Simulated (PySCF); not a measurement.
## How exact exchange moves a shielding

Molecule: `C=N[SiH2]C#CC`, C$_{4}$H$_{7}$NSi.

Geometry:
| atom | x (Å) | y (Å) | z (Å) |
| --- | --- | --- | --- |
| C1 | -2.398 | -0.524 | -0.812 |
| N2 | -2.564 | 0.372 | 0.061 |
| Si3 | -1.285 | 1.111 | 1.009 |
| C4 | 0.371 | 0.439 | 0.602 |
| C5 | 1.450 | -0.046 | 0.305 |
| C6 | 2.741 | -0.613 | -0.036 |
| H7 | -1.411 | -0.956 | -1.086 |
| H8 | -3.265 | -0.934 | -1.363 |
| H9 | -1.318 | 2.575 | 0.739 |
| H10 | -1.592 | 0.861 | 2.444 |
| H11 | 3.247 | -1.008 | 0.859 |
| H12 | 3.398 | 0.146 | -0.490 |
| H13 | 2.632 | -1.440 | -0.756 |

GIAO shieldings (ppm, equivalent atoms averaged) in PySCF on the PBE0-D3(BJ)/def2-SVP geometry, basis pcSseg-1, gas phase, non-relativistic:

| functional | exact exchange (%) | σ(C1) | σ(C6) | σ(Si3) |
| --- | --- | --- | --- | --- |
| BLYP | 0 | 1.5 | 169.7 | 389.2 |
| BP86 | 0 | 4.2 | 173.6 | 395.1 |
| PBE | 0 | 4.3 | 174.2 | 395.8 |
| B3LYP | 20 | 3.5 | 173.9 | 399.3 |
| mPW1PW91 | 25 | 6.4 | 177.6 | 407.5 |
| BHandHLYP | 50 | 7.6 | 179.1 | 415.8 |
| HF | 100 | 17.5 | 186.5 | 447.3 |

(1) Fit each shielding as a line in the percentage of exact exchange.

(2) What does the line predict for PBE0 (25 %), and what does the run give?

Answers

(1) σ(C1) = 2.6 + 0.14 x (rms 1.5 ppm); σ(C6) = 172.5 + 0.14 x (rms 1.5 ppm); σ(Si3) = 392.3 + 0.53 x (rms 2.9 ppm). The functionals also differ in their semilocal parts, which the line can't hold; Hartree–Fock has no correlation at all.

(2) σ(C1): 6.1 predicted, 7.0 computed; σ(C6): 176.0 predicted, 178.7 computed; σ(Si3): 405.6 predicted, 408.7 computed ppm.

Timing: 8 timed runs behind this (inputs of 13 atoms) took 5.8 to 21 s of wall time each (median 16 s), on one thread of Arm Neoverse N1 or Arm Neoverse V2. For example: HF/pcSseg-1 NMR shielding, 5.8 s; B3LYP/pcSseg-1 NMR shielding, 12 s; PBE/pcSseg-1 NMR shielding, 16 s; BLYP/pcSseg-1 NMR shielding, 16 s; PBE0/pcSseg-1 NMR shielding, 21 s; mPW1PW91/pcSseg-1 NMR shielding, 21 s. Each time covers all that its run computed. The hosts were shared with other jobs.
